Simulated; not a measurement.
An input meant for Ru2(CO)6Se2 (Ru₂C₆Se₂O₆) (charge 0, singlet).

```yaml
crystal:
  periodic: [false, false, false]
  atoms:
    - {symbol: Ru, position_ang: [0.880024, -0.826070, -0.749399]}
    - {symbol: C, position_ang: [2.239773, -1.842814, -1.627736]}
    - {symbol: O, position_ang: [3.025374, -2.472345, -2.183077]}
    - {symbol: C, position_ang: [-0.018714, -0.208787, -2.276898]}
    - {symbol: O, position_ang: [-0.564727, 0.191478, -3.208363]}
    - {symbol: C, position_ang: [-0.339944, -2.219818, -0.447124]}
    - {symbol: O, position_ang: [-1.085444, -3.072350, -0.238865]}
    - {symbol: Ru, position_ang: [-0.208812, 0.964973, 1.021618]}
    - {symbol: C, position_ang: [-1.613009, -0.129076, 1.616016]}
    - {symbol: O, position_ang: [-2.459701, -0.817732, 1.983214]}
    - {symbol: C, position_ang: [-0.254423, 2.254454, 2.432047]}
    - {symbol: O, position_ang: [-0.327304, 3.032223, 3.275638]}
    - {symbol: C, position_ang: [-1.285257, 1.882722, -0.211762]}
    - {symbol: O, position_ang: [-1.927609, 2.447518, -0.982700]}
    - {symbol: Se, position_ang: [2.109764, 1.269040, 0.013872]}
    - {symbol: Se, position_ang: [1.830020, -0.453425, 1.583510]}
basis:
  gaussian: {orbitals: def2-TZVPP, fitting: {mean_field: def2-universal-jkfit}}
hamiltonian: {xc: {name: BHLYP}}
charge: 1
output: {forces: true}
```

```sh
$ dft run in.yaml --threads 2 --pin off --events-out ev --progress --plain --max-ram 32768MiB --backend cuda --devices 0, --max-vram 18GiB
```

Task: Predict how the program answers.

Result: The program refused the input. The input holds a key that doesn't belong there (the charge goes under total_charge).
```
Error: YAML parse error: error: line 23 column 1: unknown field `charge`, expected one of crystal, accuracy, basis, kpoints, hamiltonian, magnetization, projection, total_charge, correlation, batch, efield, external_charges, scf, relax, neb, saddle, md, ramp, phonons, dielectric, real_time, elastic, magnetic_configurations, gw, evaluate, workflow, output, checkpoint, execution
21 |   gaussian: {orbitals: def2-TZVPP, fitting: {mean_field: def2-uni…
22 | hamiltonian: {xc: {name: BHLYP}}
23 | charge: 1
24 | output: {forces: true}
```

Time and hardware: the run behind this (16 atoms in its input) lasted 0.05 s of wall time on one NVIDIA H100 GPU, with 2 threads of AMD EPYC 7R13. The host and GPU were shared, and the program was a development build.
